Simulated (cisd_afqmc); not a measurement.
Input (AFQMC/CISD/cc-pV(D+d)Z; cisd_afqmc is a phaseless AFQMC code with CISD trial states that reads the integrals written by the unnamed code): A basis named .json is the Basis Set Exchange file of that set.

Unnamed-code input:
```python
import cisd_afqmc

open("ham.yaml", "w").write("""\
crystal:
  periodic: [false, false, false]
  atoms:
    - {symbol: S, position_ang: [0.75871923, 0.10304615, 0.40911538]}
    - {symbol: H, position_ang: [-1.43688077, -0.98735385, -0.78558462]}
    - {symbol: H, position_ang: [0.31801923, -0.48655385, 1.54281538]}
    - {symbol: O, position_ang: [-1.37758077, -0.02185385, -0.91288462]}
basis:
  gaussian:
    orbitals: cc-pV_D+d_Z.json
magnetization: {spin_polarized: true, initial_magnetization: 2}
correlation: {method: ccsd, electrons: outside_noble_gas, hamiltonian_folder: ham}
""")
rep = cisd_afqmc.dft("ham.yaml")
e_ccsd = rep["correlation"]["coupled_cluster"]["energy"]["hartree"]
out = cisd_afqmc.run("ham", e_ccsd, trial="CISD", walkers=2000, populations=1, threads=12, dt=0.005, steps=40, early=24, settle=10, least=100,
    cut=5e-5, rank_cut=2e-4, target=0.0004, seconds=1000, seed=4, memory=62639, gpu=True)
```

Output:

```
orbitals 41, occupied [8, 6], factors 228 of 452, rank of the doubles 197 of 474
E(HF) = -473.475604
E(CCSD) on the cut factors = -473.781631, shift to the whole factors -0.000010
Energy of the trial state on the determinant = -473.781608
  tau behind 7.2 of longer steps, mean of the populations' last blocks
   2.0  -473.78833
   4.0  -473.78873
   6.0  -473.78840
   8.0  -473.78838
  10.0  -473.78857
  12.0  -473.78858
  14.0  -473.78870
  16.0  -473.78868
  18.0  -473.79043
  20.0  -473.79096
  22.0  -473.79176
blocks 98 (2 outliers left out), error by blocks joined: 1: 0.00015, 2: 0.00018, 4: 0.00021, 8: 0.00029
E(AFQMC/CISD) = -473.78915 +/- 0.00029
```

The two halves of the walk average -473.78865 and -473.79011 Eh, farther apart than the printed bar allows, so the bar may be too narrow.

The run carries these doubts: other determinant than ccsd t, other ccsd than ccsd t.
